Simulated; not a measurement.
Reactions of CH₄F₂OSi (`OC(F)(F)[SiH3]`).

Gas-phase electronic energies from the program, PBE0-D4/def2-TZVP geometries. CCSD(T)/CBS adds triple-zeta CCSD(T) − MP2 to the extrapolated MP2 energy (def2 sets, frozen cores). This one scheme is used for every species. Functionals use def2-TZVPP. Elements past krypton have def2 core potentials. For Br, Cd, Te outer-core shells are correlated without core-valence functions, which leaves a few kJ/mol of doubt a bond. Scalar relativity is left out up to krypton. One conformer a species, not always the lowest.

```json
{"reaction": "`OC(F)(F)[SiH3]` + `[SiH3]Cl` → `OC(F)(F)[SiH2]Cl` + SiH₄", "CCSD(T)/CBS(def2) (kJ/mol)": "?"}
{"reaction": "`OC(F)(F)[SiH3]` + `CC(=N)Cl` → `C/C(Cl)=N\\[SiH3]` + `OC(F)F`", "CCSD(T)/CBS(def2) (kJ/mol)": "-63"}
{"reaction": "`OC(F)(F)[SiH3]` + `O[SiH2][SiH2]O` → `O[SiH2][SiH2]O[SiH3]` + `OC(F)F`", "CCSD(T)/CBS(def2) (kJ/mol)": "-135"}
{"reaction": "`OC(F)(F)[SiH3]` + `OB(F)F` → `FB(F)O[SiH3]` + `OC(F)F`", "CCSD(T)/CBS(def2) (kJ/mol)": "?"}
{"reaction": "`OC(F)(F)[SiH3]` + `[OH][Cd][Br]` → `[SiH3][O][Cd][Br]` + `OC(F)F`", "CCSD(T)/CBS(def2) (kJ/mol)": "?"}
{"reaction": "`OC(F)(F)[SiH3]` + `[CH3][Al]([SiH3])[BH]O` → `O[BH][Al]([SiH3])[SiH3]` + `CC(O)(F)F`", "CCSD(T)/CBS(def2) (kJ/mol)": "-35"}
{"reaction": "`OC(F)(F)[SiH3]` + H₂S → `OC(F)([SiH3])S` + H–F", "CCSD(T)/CBS(def2) (kJ/mol)": "9"}
{"reaction": "`OC(F)(F)[SiH3]` + `B[SiH](O)[SiH3]` → `B[SiH]([SiH3])O[SiH3]` + `OC(F)F`", "CCSD(T)/CBS(def2) (kJ/mol)": "-137"}
{"reaction": "`OC(F)(F)[SiH3]` + H₂O → `OC(O)(F)[SiH3]` + H–F", "CCSD(T)/CBS(def2) (kJ/mol)": "7"}
{"reaction": "`OC(F)(F)[SiH3]` + `CC[TeH]` → `CC[Te][SiH3]` + `OC(F)F`", "CCSD(T)/CBS(def2) (kJ/mol)": "-94"}
```

**Question.** Fill in the missing values. (Best estimate.)

**Answer.** Computed: `OC(F)(F)[SiH3]` + `[SiH3]Cl` → `OC(F)(F)[SiH2]Cl` + SiH₄: -0.3 kJ/mol; `OC(F)(F)[SiH3]` + `OB(F)F` → `FB(F)O[SiH3]` + `OC(F)F`: -119.5 kJ/mol; `OC(F)(F)[SiH3]` + `[OH][Cd][Br]` → `[SiH3][O][Cd][Br]` + `OC(F)F`: -138.6 kJ/mol.

Largest T1 diagnostic: 0.015, for `O[BH][Al]([SiH3])[SiH3]`.

Wall-clock times of runs on species here (2 to 14 atoms): PBE0-D4/def2-TZVPP single point (25 runs), 0.15 to 6 s each; PBE0-D4/def2-TZVP relaxation (25 runs), 0.6 s to 3.7 min each; PBE0-D4/def2-TZVP vibrational analysis (19 runs), 0.8 s to 5.2 min each; CCSD(T)/def2-TZVPP single point (25 runs), 0.25 s to 11 min each. They ran on 2 to 4 threads of various Arm Neoverse and Intel Xeon processors (where recorded). Some hosts were shared, and the program was a development build.
